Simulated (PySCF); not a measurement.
This PySCF input asks for the NMR shieldings of `C[CH2][Al]([Cl])[Br]`, C₂H₅AlBrCl; the geometry comes from GFN2-xTB.

```python
import basis_set_exchange as bse
import numpy as np
from pyscf import gto, dft
from pyscf.prop import nmr

atoms = """
C    -1.212838    0.412245   -0.401348
C    -0.268210   -0.694832    0.088662
Al    1.607472   -0.059526    0.368803
Cl    3.150009   -1.208394    1.008010
Br    2.027516    2.125010   -0.069271
H    -0.870441    0.826178   -1.348902
H    -2.221721    0.025901   -0.544162
H    -1.260954    1.229988    0.316548
H    -0.662278   -1.124391    1.020059
H    -0.279673   -1.527524   -0.628127
"""
names = dict.fromkeys(["C", "Al", "Cl", "Br", "H"], "pcSseg-1")
basis = {el: gto.basis.parse(bse.get_basis(n, elements=[el], fmt="nwchem")) for el, n in names.items()}
mol = gto.M(atom=atoms, basis=basis, charge=0, verbose=0)
mf = dft.RKS(mol, xc="PBE0")
mf.grids.level = 2
mf.grids.alignment = dft.numint.BLKSIZE   # the property module wants whole blocks of grid points
mf.conv_tol = 1e-9
mf.kernel()

calc = nmr.RKS(mf)   # GIAO
C = mf.mo_coeff
Co = C[:, mf.mo_occ > 0]
resp = mf.gen_response(singlet=True, hermi=2)
def vind(x):   # induced exchange potential for any number of trial vectors
    d = np.einsum("pi,xij,qj->xpq", C, 2 * x.reshape(-1, C.shape[1], Co.shape[1]), Co, optimize=True)
    return np.einsum("xpq,pi,qj->xij", resp(d - d.transpose(0, 2, 1)), C, Co, optimize=True).ravel()
mo1, _ = nmr.rhf.solve_mo1(calc, with_cphf=vind)
sigma = calc.kernel(mo1)
for i, s in enumerate(sigma):   # ppm
    print("%2d %-2s %9.2f" % (i, mol.atom_pure_symbol(i), np.trace(s) / 3))
```

**Question.** Give the expected output.

**Answer.** 
```
 0 C     174.18
 1 C     176.02
 2 Al    351.72
 3 Cl    881.48
 4 Br   2577.25
 5 H      30.52
 6 H      30.28
 7 H      30.52
 8 H      30.83
 9 H      30.83
```

These numbers come from an equivalent density-fitted implementation of the same equations, which agrees with the script to about 0.01 ppm for H and up to a few tenths of a ppm for heavy atoms, so last digits may differ.

Relativistic effects, spin–orbit coupling among them, are left out; they matter for Br and for the light atoms bonded to it.

Size and cost of the density-fitted run: 148 basis functions, 34 s wall time on 1 thread of an Arm Neoverse N1, shared host; peak memory 0.68 GiB.
